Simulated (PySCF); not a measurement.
The vertical singlet excitations below were computed for one of the candidates. Theory: TDDFT B3LYP/def2-SVPD, vertical, gas phase, core orbitals frozen in the response (PySCF 2.14.0, density-fitted response routines). Geometries: GFN2-xTB, one conformer each.

```json
{"state": "S1", "λ (nm)": "186.3", "f": "0.012"}
{"state": "S2", "λ (nm)": "174.9", "f": "0.0005"}
{"state": "S3", "λ (nm)": "168.8", "f": "0.0084"}
{"state": "S4", "λ (nm)": "162.5", "f": "0.012"}
{"state": "S5", "λ (nm)": "156.0", "f": "0.025"}
{"state": "S6", "λ (nm)": "152.2", "f": "0.0069"}
{"state": "S7", "λ (nm)": "152.0", "f": "0.0082"}
{"state": "S8", "λ (nm)": "148.8", "f": "0.0012"}
```

Triplets computed (Tamm–Dancoff): 6.44, 7.01, 7.26 eV.

Question: Which structure fits?
A. `[C@H](/C=C/OC=O)(O)C`
B. `OC1CCCCC1`
C. `CO[C@@H](C)OC=C=O`

Answer: B. Its S1, at 6.66 eV, is the highest among the candidates; the nearest of the others has S1 at 5.66 eV. S1 is HOMO→LUMO (79%), HOMO→LUMO+1 (17%). Löwdin shares by element: HOMO oxygen 49%, carbon 32% or more (atoms not listed hold the other 19%); LUMO hydrogen 35% or more, oxygen 17% (atoms not listed hold the other 48%). At the same level the other candidates give, for their lowest levels:
- `CO[C@@H](C)OC=C=O`: 509 nm (f 0.000); 236 nm (f 0.024); 227 nm (f 0.010); 205 nm (f 0.000); 202 nm (f 0.002); T1 2.00 eV; HOMO -6.12, LUMO -2.04 eV
- `C[C@H](O)/C=C/OC=O`: 219 nm (f 0.011); 214 nm (f 0.323); 197 nm (f 0.060); 185 nm (f 0.036); 174 nm (f 0.132); T1 4.18 eV; HOMO -7.38, LUMO -1.14 eV

Cost: 3 timed runs behind this (TDDFT B3LYP/def2-SVPD; inputs of 16 to 19 atoms) needed 44 to 71 s of wall time each, on one thread (processor not recorded).
